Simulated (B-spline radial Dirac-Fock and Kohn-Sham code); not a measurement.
Atomic oganesson: differential elastic cross section for electrons at 56.5 eV

The computed values come from a radial B-spline solver: relativistic (Dirac) partial waves in the static field of the Dirac-Fock atom with Furness-McCarthy exchange, without polarisation or absorption potentials. Below a few hundred eV the neglected polarisation potential matters, most of all at small angles.

The run's input, task.json:

```json
{"items": [{
  "Z": 118,
  "q": 0,
  "cfg": [[1, 0, 2], [2, 0, 2], [2, 1, 6], [3, 0, 2], [3, 1, 6], [3, 2, 10], [4, 0, 2], [4, 1, 6], [4, 2, 10], [4, 3, 14], [5, 0, 2], [5, 1, 6], [5, 2, 10], [5, 3, 14], [6, 0, 2], [6, 1, 6], [6, 2, 10], [7, 0, 2], [7, 1, 6]],
  "A": 295,
  "rrms": 6.1352,
  "do": "elastic",
  "energies": [[56.5, 0]],
  "theta": [0, 0.5, 1, 2, 4, 8, 12, 16, 24, 32, 45, 60, 75, 90, 105, 120, 135, 150, 165, 180]
}]}
```

Launch: `python xray2_run.py task.json out`

```tsv
θ (°)	dσ/dΩ (a₀²/sr)	Sherman function
0	65.3	0.000
0.5	65.3	-0.001
1	65.1	-0.002
2	64.4	-0.004
4	61.9	-0.008
8	52.6	-0.017
12	40.2	-0.029
16	27.8	-0.047
24	10.2	-0.100
32	4.05	-0.049
45	5.45	0.247
60	4.70	0.377
75	1.60	0.276
90	2.24	-0.401
105	2.09	-0.465
120	1.20	-0.273
135	1.39	0.052
150	0.726	0.118
165	1.01	0.017
180	1.96	0.000
```

The total elastic cross section is 46.6 a₀², the first transport cross section 23.3 a₀² and the second, weighted with (3/2) sin²θ, 32.1 a₀². The mean deflection is ⟨1 − cos θ⟩ = 0.501, and 21 % of the collisions scatter beyond 90°.

On this grid of angles the cross section has minima near 32°, 75°, 120°, 150°, from interference among the few low partial waves with large phase shifts.

Phase shifts modulo π (rad) for κ = −1 to −5: -0.315, -0.294, -0.297, -1.168, 1.151.
